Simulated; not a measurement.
Reactions of C₃H₄O₂ (`CC(=O)C=O`).

Program: an electronic-structure code. Geometries: PBE0-D4/def2-TZVP. ΔE: electronic, gas phase. CCSD(T)/CBS is the MP2 limit (def2-TZVPP, def2-QZVPP) plus CCSD(T) − MP2 in def2-TZVPP, frozen cores. This one scheme is used for every species. DFT in def2-TZVPP. Triplets are unrestricted, without spin–orbit coupling. For Ge outer-core shells are correlated without core-valence functions, which leaves a few kJ/mol of doubt a bond. Scalar relativity is left out up to krypton. Each species was taken in one conformer, which may not be the lowest.

```json
{"reaction": "`CC(=O)C=O` + `C#CN` → `C#CNC(C)=O` + `C=O`", "CCSD(T)/CBS(def2) (kJ/mol)": "-21"}
{"reaction": "`CC(=O)C=O` → `O=CC1CO1`", "CCSD(T)/CBS(def2) (kJ/mol)": "?"}
{"reaction": "`CC(=O)C=O` + `BNC` → `BN(C)C` + `O=CC=O`", "CCSD(T)/CBS(def2) (kJ/mol)": "58"}
{"reaction": "`CC(=O)C=O` → `O=CC=O` + `[CH2]` (triplet)", "CCSD(T)/CBS(def2) (kJ/mol)": "472"}
{"reaction": "`CC(=O)C=O` + H₂ → `O=CC=O` + CH₄", "CCSD(T)/CBS(def2) (kJ/mol)": "-31"}
{"reaction": "`CC(=O)C=O` + `BC[SiH2]Cl` → `BC(C=O)[SiH2]Cl` + `CC=O`", "CCSD(T)/CBS(def2) (kJ/mol)": "?"}
{"reaction": "`CC(=O)C=O` + `[GeH3][SiH]1BO1` → `CB1O[SiH]1[GeH3]` + `O=CC=O`", "CCSD(T)/CBS(def2) (kJ/mol)": "?"}
{"reaction": "`CC(=O)C=O` → `O=C1CCO1`", "CCSD(T)/CBS(def2) (kJ/mol)": "-17"}
{"reaction": "`CC(=O)C=O` → `OC1=CCO1`", "CCSD(T)/CBS(def2) (kJ/mol)": "119"}
{"reaction": "`CC(=O)C=O` → `O=C/C=C\\O`", "CCSD(T)/CBS(def2) (kJ/mol)": "-9"}
```

(1) Fill in the missing values. (Estimate.)

Largest T1 diagnostic: 0.018, for `O=C/C=C\O`.

Answers

(1) The calculation gave: `CC(=O)C=O` → `O=CC1CO1`: +105.4 kJ/mol; `CC(=O)C=O` + `BC[SiH2]Cl` → `BC(C=O)[SiH2]Cl` + `CC=O`: +7.7 kJ/mol; `CC(=O)C=O` + `[GeH3][SiH]1BO1` → `CB1O[SiH]1[GeH3]` + `O=CC=O`: -21.5 kJ/mol.

Wall times of runs on species here (2 to 12 atoms): PBE0-D4/def2-TZVPP single point (19 runs), 0.05 to 6 s each; PBE0-D4/def2-TZVP relaxation (19 runs), 0.15 to 72 s each; MP2/def2-QZVPP single point (12 runs), 4.6 to 55 s each; CCSD(T)/def2-TZVPP single point (19 runs), 0.1 s to 6.5 min each. They ran on 2 to 4 threads of various AMD EPYC, Arm Neoverse and Intel Xeon processors (where recorded). Some hosts were shared, so the times are rough. The program was a development build.
